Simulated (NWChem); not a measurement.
```csv
,SMILES,formula,geometry optimised at
A,N[SiH]1O[SiH2]O1,Si2NH5O2,PBE0/def2-SVP
B,O=C=N[Si@H](Cl)O,CH2ClNO2Si,B3LYP/6-31G* (spherical d)
C,N[Si](N)(F)F,SiN2H4F2,B3LYP/6-31G* (spherical d)
D,FC(F)(F)C(F)(F)C(F)(F)F,C3F8,PBE-D3(BJ)/def2-SVP
```

Question: Rank by dipole moment, lowest first, as NWChem gives it at TPSS/cc-pVTZ. Flexible species stand in one conformer each, which need not be the lowest.

Answer: D (0.08 D), B (1.35 D), A (1.67 D), C (2.31 D)
